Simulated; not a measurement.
Problem. At4+, 81 electrons, occupied as [Xe] 4f14 5d10 6s1 6p2 (not the ground configuration). Method: scalar-relativistic Kohn-Sham, PBE, spin-polarised, spherical densities, finite nucleus; open shells are filled with parallel spins first (spin-orbit coupling, left out, can overturn this in heavy ions); Fermi nuclear charge, rms radius 5.5391 fm; computed with a radial shooting solver on a logarithmic mesh with Libxc functionals. Some entries of the table are withheld. Estimate them.

orbital  occ.  eigenvalue (Ry)  <r> (bohr)
1s up       1        -7048.652     0.01529
1s down     1        -7048.644     0.01529
2s up       1        -1280.645     0.06431
2s down     1        -1280.641     0.06431
2p up       3        -1090.155     0.05883
2p down     3        -1090.150     0.05883
3s up       1        -314.9327      0.1659
3s down     1        -314.9282      0.1659
3p up       3        -260.8579      0.1685
3p down     3        -260.8531      0.1685
3d up       5        -208.1002      0.1528
3d down     5        -208.0958      0.1528
4s up       1        -76.65349      0.3633
4s down     1        -76.64614      0.3633
4p up       3        -58.93474      0.3884
4p down     3        -58.92671      0.3884
4d up       5        -39.16739      0.4063
4d down     5        -39.15826      0.4063
4f up       7        -17.54288      0.4176
4f down     7        -17.53282      0.4175
5s up       1        -16.92485      0.7884
5s down     1        -16.90409      0.7881
5p up       3              (1)      0.8939
5p down     3              (2)      0.8920
5d up       5         -6.11361       1.110
5d down     5         -6.05445       1.099
6s up       1         -4.41348       1.804
6s down     0         -4.21284       1.794
6p up       2         -3.24021         (3)
6p down     0         -3.02524         (4)

Solution. 
(1) 5p up eigenvalue (Ry): -11.81010
(2) 5p down eigenvalue (Ry): -11.78467
(3) 6p up <r> (bohr): 2.147
(4) 6p down <r> (bohr): 2.148

Timing: the calculation behind this took 0.32 s on one thread (processor not recorded).
